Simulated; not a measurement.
Reactions of C5H12 (`CCCCC`).

Isolated molecules relaxed with PBE0-D4/def2-TZVP; ΔE leaves out vibrations. CCSD(T)/CBS is the MP2 limit (def2-TZVPP, def2-QZVPP) plus CCSD(T) − MP2 in def2-TZVPP, frozen cores. This one scheme is used for every species. DFT in def2-TZVPP. For Br, Ge, Se outer-core shells are correlated without core-valence functions, which leaves a few kJ/mol of doubt a bond. Scalar relativity is left out up to krypton. One conformer a species, not always the lowest.

| reaction | PBE-D4 (kJ/mol) | HF/CBS(def2) (kJ/mol) | CCSD(T)/CBS(def2) (kJ/mol) |
| --- | --- | --- | --- |
| `CCCCC` + `CCCCS` → `CCCCCCCS` + `CC` | 2 | 10 | 3 |
| `CCCCC` + `[NH2][AlH2]` → `CC[NH][AlH2]` + `CCC` | 26 | 27 | 34 |
| `CCCCC` + `[CH2]1[NH][GeH2]1` → `C[N]1[CH2][GeH2]1` + `CCCC` | 21 | 21 | 25 |
| `CCCCC` + `C=CC(=O)O` → `C=CC(=O)OCCCC` + CH₄ | 18 | 22 | 20 |
| `CCCCC` + `[CH3][Al]([OH])[OH]` → `C[O][Al]([CH3])[OH]` + `CCCC` | 53 | 42 | 60 |
| `CCCCC` + `[SiH3][SeH]` → `CC[Se][SiH3]` + `CCC` | -2 | 5 | 1 |
| `CCCCC` + CH₃SH → `CCCSC` + `CC` | -8 | 5 | -2 |
| `CCCCC` + NH₃ → `CCCN` + `CC` | 29 | 21 | 35 |
| `CCCCC` + `O[Si]Br` → `CO[Si]Br` + `CCCC` | 43 | 37 | 49 |
| `CCCCC` + CH₃NH₂ → `CCCNC` + `CC` | 16 | 18 | 21 |

Largest T1 diagnostic: 0.015, for `C=CC(=O)O`.

Wall-clock times of runs on species here: PBE0-D4/def2-TZVP vibrational analysis (21 runs), 1.7 s to 4.7 min each. They ran on 2 to 4 threads of various AMD EPYC, Arm Neoverse and Intel Xeon processors (where recorded). Some shared hosts; development build.
